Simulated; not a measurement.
Reactions of C$_{2}$H$_{6}$AlFOSi, SMILES `C=C(F)[SiH2][O][AlH2]`.

Computed with an electronic-structure code on PBE0-D4/def2-TZVP structures; ΔE is electronic, products minus reactants. CBS: MP2 limit from def2 TZ/QZ plus the TZ coupled-cluster correction, frozen cores. This one scheme is used for every species. Each species was taken in one conformer, which may not be the lowest. Close contacts that the SMILES don't draw, and that count in the energies: Al···F 2.08 Å in `C=C(F)[SiH2][O][AlH2]`.

```tsv
reaction	CCSD(T)/CBS(def2) (eV)
`C=C(F)[SiH2][O][AlH2]` + `C=N` → `C=NC(=C)F` + `[AlH2][O][SiH3]`	0.38
`C=C(F)[SiH2][O][AlH2]` + `N[SiH3]` → `[AlH2][NH][SiH3]` + `C=C(F)[SiH2]O`	0.79
`C=C(F)[SiH2][O][AlH2]` + `N=C(N)O` → `N/C(O)=[N]\[AlH2]` + `C=C(F)[SiH2]O`	0.80
`C=C(F)[SiH2][O][AlH2]` + H₂S → `[AlH2][SH]` + `C=C(F)[SiH2]O`	?
`C=C(F)[SiH2][O][AlH2]` + CH₃NH₂ → `C=C(F)NC` + `[AlH2][O][SiH3]`	?
`C=C(F)[SiH2][O][AlH2]` + `NB(O)F` → `OB(F)[NH][AlH2]` + `C=C(F)[SiH2]O`	0.86
`C=C(F)[SiH2][O][AlH2]` + `C[NH][AlH2]` → `C[N]([AlH2])[AlH2]` + `C=C(F)[SiH2]O`	1.05
`C=C(F)[SiH2][O][AlH2]` + `CCCS` → `CCC[S][AlH2]` + `C=C(F)[SiH2]O`	0.72
```

**Question.** Fill in the missing values. (Best estimate.)

**Answer.** The program gave: `C=C(F)[SiH2][O][AlH2]` + H₂S → `[AlH2][SH]` + `C=C(F)[SiH2]O`: +0.68 eV; `C=C(F)[SiH2][O][AlH2]` + CH₃NH₂ → `C=C(F)NC` + `[AlH2][O][SiH3]`: +0.45 eV.

Largest T1 diagnostic: 0.014, for `N/C(O)=[N]\[AlH2]`.

Wall times of runs on species here (3 to 14 atoms): PBE0-D4/def2-TZVP relaxation (19 runs), 0.6 to 49 s each; PBE0-D4/def2-TZVP vibrational analysis (14 runs), 2.9 s to 3.5 min each. They ran on 2 to 4 threads of various Arm Neoverse and Intel Xeon processors (where recorded). Some hosts were shared with other jobs. The program was a development build.
